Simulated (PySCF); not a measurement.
B(H)(F)2(HOMe) (CH₅BF₂O), SMILES CO.FBF (of its parts, which are bonded in the computed structure), neutral, multiplicity 1. Atoms are numbered in the order given.

```xyz
10

B      0.6537    -0.5143     0.4805
H      1.8062    -0.8383     0.2774
F      0.4400     0.4648     1.4060
F     -0.3047    -1.4724     0.4529
C     -0.9866     0.9343    -1.1183
O      0.3195     0.3367    -1.0172
H     -1.1210     1.7088    -0.3494
H     -1.7001     0.1207    -0.9466
H     -1.1223     1.3481    -2.1273
H      1.0142     1.0013    -1.1396
```
Charge 0, spin multiplicity 1.

The structure is a stationary point at B3LYP-D3(BJ)/def2-SVP.

Two levels are set side by side: PBE/pcSseg-1 (PySCF) and HF/pcSseg-1 (PySCF). GIAO shifts against BF3 (¹¹B), CFCl3 (¹⁹F), H2O (¹⁷O), TMS (¹H), TMS (¹³C) at the same level; non-relativistic, no solvent, atoms listed together averaged. Differences are taken from unrounded values.

```tsv
quantity	HF
δ(¹¹B) of B1 (ppm)	-6.0
δ(¹H) of H2 (ppm)	3.37
δ(¹³C) of C5 (ppm)	49.7
δ(¹⁷O) of O6 (ppm)	37.1
δ(¹H) of H10 (ppm)	2.42
```

**Question.** What does PBE give, and how far is it from HF? (An estimate is asked for; the answer gives what the named calculation found.)

**Answer.** 
```json
[
 {"quantity": "δ(¹¹B) of B1 (ppm)", "PBE": "-5.6", "PBE minus HF": "0.4"},
 {"quantity": "δ(¹H) of H2 (ppm)", "PBE": "3.94", "PBE minus HF": "0.57"},
 {"quantity": "δ(¹³C) of C5 (ppm)", "PBE": "52.3", "PBE minus HF": "2.6"},
 {"quantity": "δ(¹⁷O) of O6 (ppm)", "PBE": "70.9", "PBE minus HF": "33.8"},
 {"quantity": "δ(¹H) of H10 (ppm)", "PBE": "1.73", "PBE minus HF": "-0.68"}
]
```

Rough cost on one machine, each run with all the roots and properties that it gave: HF against PBE within a factor of 2.
